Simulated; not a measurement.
Results of a calculation; reference values are marked as such.
Cm3+, configuration [Rn] 5f6.5 7p0.5 (fractional occupations, a model configuration).

Code: a radial shooting solver on a logarithmic mesh with Libxc functionals. Model: scalar-relativistic Kohn-Sham, PBE, spin-polarised, spherical densities, finite nucleus; open shells are filled with parallel spins first (spin-orbit coupling, left out, can overturn this in heavy ions); Fermi nuclear charge, rms radius 5.8153 fm.

Energy parts (eV):
total: -848934.81
kinetic: 1015836.93
electron-nucleus: -2162053.14
Hartree: 311133.48
exchange-correlation: -13852.08

Orbitals (lengths in bohr, moments of r in powers of bohr; r(90%) holds 90 % of the orbital's charge):
| orbital | occ. | eigenvalue (eV) | <1/r> | r(90%) |
|---|---|---|---|---|
| 1s up | 1 | -128730.4 | 132.6 | 0.0238 |
| 1s down | 1 | -128730.4 | 132.6 | 0.0238 |
| 2s up | 1 | -24497.88 | 31.29 | 0.0841 |
| 2s down | 1 | -24497.86 | 31.29 | 0.0841 |
| 2p up | 3 | -20054.08 | 25.51 | 0.0830 |
| 2p down | 3 | -20054.06 | 25.51 | 0.0830 |
| 3s up | 1 | -6294.719 | 11.49 | 0.204 |
| 3s down | 1 | -6293.912 | 11.49 | 0.204 |
| 3p up | 3 | -5073.102 | 9.879 | 0.215 |
| 3p down | 3 | -5072.252 | 9.880 | 0.215 |
| 3d up | 5 | -4078.779 | 9.118 | 0.203 |
| 3d down | 5 | -4078.114 | 9.118 | 0.203 |
| 4s up | 1 | -1667.404 | 5.030 | 0.427 |
| 4s down | 1 | -1666.889 | 5.029 | 0.427 |
| 4p up | 3 | -1268.795 | 4.377 | 0.467 |
| 4p down | 3 | -1268.370 | 4.376 | 0.467 |
| 4d up | 5 | -890.6768 | 3.952 | 0.495 |
| 4d down | 5 | -890.2034 | 3.952 | 0.495 |
| 4f up | 7 | -498.8808 | 3.613 | 0.505 |
| 4f down | 7 | -498.1135 | 3.613 | 0.504 |
| 5s up | 1 | -402.7287 | 2.298 | 0.865 |
| 5s down | 1 | -400.1787 | 2.307 | 0.863 |
| 5p up | 3 | -277.1252 | 1.970 | 0.984 |
| 5p down | 3 | -273.8009 | 1.979 | 0.981 |
| 5d up | 5 | -150.8791 | 1.650 | 1.17 |
| 5d down | 5 | -146.8786 | 1.657 | 1.16 |
| 6s up | 1 | -84.8445 | 0.9979 | 1.88 |
| 6s down | 1 | -81.0901 | 0.9856 | 1.90 |
| 6p up | 3 | -53.6795 | 0.7985 | 2.32 |
| 6p down | 3 | -50.8836 | 0.7820 | 2.36 |
| 5f up | 6.5 | -35.9993 | 1.128 | 1.83 |
| 5f down | 0 | -31.9767 | 1.112 | 1.90 |
| 7p up | 0.5 | -18.2589 | 0.3341 | 5.31 |

The highest occupied level is 7p up at -18.259 eV. The configuration is held as typed, so some empty levels lie below it. Spin moment in Bohr magnetons: 7. The electron density at the nucleus is 9.65e+06 e/bohr^3 (large components only).

Run time: the calculation behind this needed 0.29 s on one thread (processor not recorded).
